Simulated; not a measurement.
Ionisation ladder of polonium, from Po I to Po III. Each ion is in the ground configuration listed by NIST, and IE = E(next ion) - E(this ion). Method: scalar-relativistic Kohn-Sham, BLYP, spin-polarised, spherical densities, finite nucleus; open shells are filled with parallel spins first (spin-orbit coupling, left out, can overturn this in heavy ions); Fermi nuclear charge, rms radius 5.5628 fm; computed with a radial shooting solver on a logarithmic mesh with Libxc functionals.

| species | configuration | E (hartree) | IE, Delta-SCF (eV) | <r> HOMO (bohr) | IE, NIST (eV) | kind | error (eV) |
|---|---|---|---|---|---|---|---|
| Po I | [Hg] 6p4 | -22186.5586 | 8.323 | 2.88 | 8.418 | exp. | -0.095 |
| Po II | [Hg] 6p3 | -22186.2527 | 17.489 | 2.61 | 19 | semi-emp. | -1.811 |
| Po III | [Hg] 6p2 | -22185.6100 | 25.957 | 2.47 | 27 | semi-emp. | -1.343 |

Reference values: NIST Atomic Spectra Database (exp. = measured, semi-emp. = semi-empirical, theory = theoretical value adopted there). Errors are taken from the NIST values before rounding. The ionisation energy per charge of the ion left behind rises most, in proportion, at Po II ([Hg] 6p3), from 8.323 to 8.745 eV. Against the entries that are not theoretical the mean signed error is -5.1 % and the largest -9.4 %. Open shells are spherical and high-spin; term and fine-structure splittings are not resolved. Spin-orbit splitting is averaged out at the scalar-relativistic level.

Cost: 4 timed runs behind this took 0.28 to 3.3 s of wall time each, on one thread (processor not recorded).
